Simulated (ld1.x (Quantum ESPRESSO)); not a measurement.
PBE ultrasoft dataset for thorium, non-relativistic all-electron reference.

* Element: Th
* Generator: ld1.x (Quantum ESPRESSO) 7.5
* Type: ultrasoft
* Functional: PBE
* Relativity: non-relativistic
* Frozen core: [Xe] 4f14 5d10
* Valence charge: 12
* Reference configuration: 5f0 6s2 6p6 6d2.5 7s1.5 7p0
* Partial waves: 6s (bound): rcut 2.20, rcutus 2.25 bohr; 7s (bound): rcut 2.20, rcutus 2.25 bohr; 6p (bound): rcut 2.75, rcutus 3.75 bohr; 7p (bound, empty): rcut 2.75, rcutus 3.75 bohr; 6d (bound): rcut 3.00, rcutus 3.50 bohr; 6d channel at 0.4 Ry: rcut 3.00, rcutus 3.50 bohr; 5f (bound, empty): rcut 1.20, rcutus 1.40 bohr; 5f channel at -0.1 Ry: rcut 1.20, rcutus 1.40 bohr
* Local potential: all-electron potential smoothed inside 3.55 bohr (lloc = -1)
* Core correction: a·sin(br)/r model core inside 0.75 bohr
* Augmentation charge: built from norm-conserving waves at rcut, not smoothed further

Task: Does the generator finish with these settings?

Result: No. ld1.x (Quantum ESPRESSO) 7.5 stopped with "run_pseudo: Errors in PS-KS equation": the pseudo-atom solver did not find the valence states with the expected number of nodes, which is the usual sign of a ghost state. Before that it printed "Warning: n=2, l=0 expected 1 nodes, found 2".

The calculation behind this lasted 0.74 s of wall time on one thread (processor not recorded).
